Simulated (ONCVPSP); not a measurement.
**Pseudopotential generation for tellurium: ONCV, PBEsol, scalar-relativistic.**

```json
{
 "Element": "tellurium",
 "Generator": "ONCVPSP 4.0.1",
 "Type": "optimised norm-conserving Vanderbilt (ONCV)",
 "Functional": "PBEsol",
 "Relativity": "scalar-relativistic",
 "Frozen core": "[Kr] 4d10",
 "Valence charge": "6",
 "Reference configuration": "5s2 5p4",
 "Partial waves": "5s: rc 1.60 bohr, ncon 5, nbas 8, qcut 4.9 1/bohr, 2 projectors, debl 3.4 Ha; 5p: rc 1.60 bohr, ncon 3, nbas 8, qcut 4.9 1/bohr, 3 projectors, debl 0.3 Ha",
 "Local potential": "polynomial inside 1.10 bohr (lpopt 5, dvloc0 0 Ha)",
 "Core correction": "Teter function, fcfact 3.75, rcfact 1.6"
}
```

All-electron outer shells of the reference configuration (PBEsol, scalar-relativistic, ld1.x):

```json
{"shell": "4p", "level (eV)": "-114.23", "outermost node (bohr)": "0.38", "outermost maximum (bohr)": "0.74"}
{"shell": "4d", "level (eV)": "-41.59", "outermost node (bohr)": "0.36", "outermost maximum (bohr)": "0.81"}
{"shell": "5s", "level (eV)": "-15.15", "outermost node (bohr)": "0.91", "outermost maximum (bohr)": "1.80"}
{"shell": "5p", "level (eV)": "-5.97", "outermost node (bohr)": "1.00", "outermost maximum (bohr)": "2.17"}
```

**Question.** Does the generator finish with these settings?

**Answer.** No. ONCVPSP 4.0.1 stopped with "ERROR pspot: first pseudo wave function has node, program will stop": the optimised pseudo-wave of the first projector has a node, so the radial equation cannot be inverted for a potential. It happened in the s channel.

The ONCVPSP run behind this lasted 0.23 s of wall time on one thread (processor not recorded).
